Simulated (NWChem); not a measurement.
```csv
,SMILES,formula,geometry optimised at
A,F[Si@H]1C[SiH2][C@@H]1[SiH3],C2H9FSi3,PBE0/def2-SVP
B,C[N](C)[W](=[NH])([F])=[S],C2H7FN2SW,PBE0/def2-SVP
C,[SiH3][O][Mo](=[O])([SH])=[S],MoSiH4S2O2,PBE0/def2-SVP
D,C1[SiH2]O[SiH2]1,CH6OSi2,PBE0/def2-SVP
```

Task: Rank by dipole moment, lowest first, as NWChem gives it at MN15/def2-SVP; def2 core potentials past Kr. Flexible species stand in one conformer each, which need not be the lowest.

Result: A (1.28 D), D (1.78 D), C (2.68 D), B (4.12 D)
